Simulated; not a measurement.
Reactions of C₃H₇B₂F (`BBC(F)C=C`).

Gas-phase electronic energies from the program, PBE0-D4/def2-TZVP geometries. CCSD(T)/CBS adds triple-zeta CCSD(T) − MP2 to the extrapolated MP2 energy (def2 sets, frozen cores). This one scheme is used for every species, atoms too. Functionals use def2-TZVPP. Open shells (•) are unrestricted, without spin–orbit coupling. Spin–orbit coupling would lower the free atoms: a little for B, C, F. For Br outer-core shells are correlated without core-valence functions, so the limit isn't a true one: a few kJ/mol of doubt a bond, and 10 to 20 or more in all where bonds break to atoms. Scalar relativity is left out up to krypton. One conformer a species, not always the lowest. Close contacts that the SMILES don't draw, and that count in the energies: H···B 1.34 Å in `BB[SiH2]O`.

| reaction | ωB97X-V (kcal/mol) | ωB97M-V (kcal/mol) | CCSD/CBS(def2) (kcal/mol) | CCSD(T)/CBS(def2) (kcal/mol) |
| --- | --- | --- | --- | --- |
| `BBC(F)C=C` + HBr → `BBBr` + `C=CCF` | -20.2 | -19.7 | -21.9 | -21.4 |
| `BBC(F)C=C` + H₂ → `BB` + `C=CCF` | -5.5 | -4.6 | -6.5 | -4.6 |
| `BBC(F)C=C` + H₂O → `BBO` + `C=CCF` | -30.1 | -29.6 | -29.8 | -28.8 |
| `BBC(F)C=C` + H₂O → `C=CC(O)F` + `BB` | 7.1 | 8.3 | 9.5 | 10.2 |
| `BBC(F)C=C` + H–F → `C=CC(F)F` + `BB` | 7.7 | 9.1 | 10.7 | 11.9 |
| `BBC(F)C=C` + silanol → `BB[SiH2]O` + `C=CCF` | 0.1 | -2.4 | -0.6 | -3.2 |
| `BBC(F)C=C` → 2 B• + 3 C• + F• + 7 H• | 1208.5 | 1211.5 | 1183.1 | 1199.8 |
| `BBC(F)C=C` + `C[SiH](O)F` → `BBO[SiH](C)F` + `C=CCF` | -28.5 | -27.9 | -29.5 | -28.5 |
| `BBC(F)C=C` + NH₃ → `BBN` + `C=CCF` | -30.2 | -30.1 | -30.5 | -29.7 |
| `BBC(F)C=C` → `BBC=C` + `[CH]F` | 87.1 | 85.5 | 84.1 | 85.2 |

Largest T1 diagnostic: 0.018, for `[CH]F`.

Wall times of runs on species here (2 to 13 atoms): PBE0-D4/def2-TZVPP single point (19 runs), 0.05 to 4.1 s each; PBE0-D4/def2-TZVP vibrational analysis (17 runs), 0.15 s to 3.7 min each. They ran on 2 to 4 threads of various AMD EPYC and Arm Neoverse processors (where recorded). Some hosts were shared, so the times are rough. The program was a development build.
